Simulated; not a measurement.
Reaction (ligand exchange at the Si–O bond): `[SiH3][O][Al]([SH])[SH]` + `BCO` → `BCO[SiH3]` + `[OH][Al]([SH])[SH]`

Computed with an electronic-structure code on PBE0-D4/def2-TZVP structures; ΔE is electronic, products minus reactants. CBS: MP2 limit from def2 TZ/QZ plus the TZ coupled-cluster correction, frozen cores. Functionals use def2-TZVPP. One conformer a species, not always the lowest. Close contacts that the SMILES don't draw, and that count in the energies: O···B 1.68 Å in `BCO`.

CCSD(T)/CBS gives +6.1 kcal/mol.

Problem. Another level gave +7.0 kcal/mol. Which?
A. HF/def2-TZVPP
B. BLYP-D4/def2-TZVPP
C. CCSD(T)/def2-TZVPP
D. BHLYP/def2-TZVPP

Solution. C. CCSD(T)/def2-TZVPP 7.0, HF/def2-TZVPP 0.5, BLYP-D4 4.8, BHLYP 3.8 kcal/mol.

Largest T1 diagnostic among the species: 0.012.

In def2-TZVPP, CCSD(T) changes the Hartree–Fock value by +6.4 kcal/mol (the triples alone add +1.0 kcal/mol) and MP2 changes it by +6.9 kcal/mol. From BLYP to BHLYP (50 % exact exchange), in def2-TZVPP and without D4, ΔE moves by −0.9 kcal/mol. At CCSD(T), def2-SVP lies +3.4 kcal/mol from the extrapolated value and def2-TZVPP +0.9 kcal/mol.

CCSD(T)/CBS has its own doubt, a few kJ/mol and more with outer-core shells, so smaller differences from it don't rank the levels.

Wall times of runs on species here (7 to 11 atoms): BLYP-D4/def2-TZVPP single point (4 runs), 1.2 to 2.6 s each; CCSD(T)/def2-TZVPP single point (4 runs), 20 s to 3.7 min each. They ran on 2 to 4 threads of Arm Neoverse V2 or Intel Xeon Platinum 8488C (where recorded). Some hosts were shared, so the times are rough. The program was a development build.
